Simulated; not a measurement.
Reaction: BNH2 (iminoborane, SMILES B=N) → BNH (SMILES N=[B], doublet) + H (doublet) (the B-H bond breaks)
Each species at its own B3LYP-D3(BJ)/def2-TZVP minimum.

Total energies in hartree. Radicals and triplets start from unrestricted determinants; spin-orbit coupling is neglected. Correlated methods leave the cores frozen. No relativity. For partners of very few electrons the exact lower level stands in for a higher one. The UHF reference of HBN ([B]=N, doublet) is spin-contaminated (<S^2> up to 0.10 over the pure value in the sets run).

| species | HF/cc-pVTZ | CCSD(T)/cc-pVTZ | HF/cc-pVQZ | CCSD(T)/cc-pVQZ | CCSDT(Q)/cc-pVQZ |
|---|---|---|---|---|---|
| 1: BNH2 (SMILES B=N) | -80.32613 | -80.65587 | -80.33254 | -80.68038 | -80.68148 |
| 2: BNH (SMILES N=[B], doublet) | -79.67945 | -79.97170 | -79.68557 | -79.99468 | -79.99623 |
| 3: H (doublet) | -0.49981 | -0.49981 | -0.49995 | -0.49995 | -0.49995 |

Work out the bond dissociation energy (enthalpy at 298 K, B3LYP-D3(BJ) rigid-rotor harmonic-oscillator terms) in kJ/mol: take Hartree-Fock from cc-pVQZ, extrapolate the CCSD(T) correlation energy as X^-3 (X = 3, 4), and add CCSDT(Q) - CCSD(T) in cc-pVQZ. The further terms named in the bracket sum to -0.00778 hartree. 1 hartree = 2625.5 kJ/mol.


Species 1: correlation (64·(-0.34784) - 27·(-0.32974))/37 = -0.36105; step -0.00110; E1 = -80.33254 + (-0.36105) + (-0.00110) = -80.69469
Species 2: correlation (64·(-0.30911) - 27·(-0.29225))/37 = -0.32141; step -0.00155; E2 = -79.68557 + (-0.32141) + (-0.00155) = -80.00853
Species 3: correlation (64·(0.00000) - 27·(0.00000))/37 = 0.00000; step +0.00000; E3 = -0.49995 + (0.00000) + (+0.00000) = -0.49995
-1·E1 +1·E2 +1·E3 -0.00778 = 0.17843 hartree = 468.5 kJ/mol.
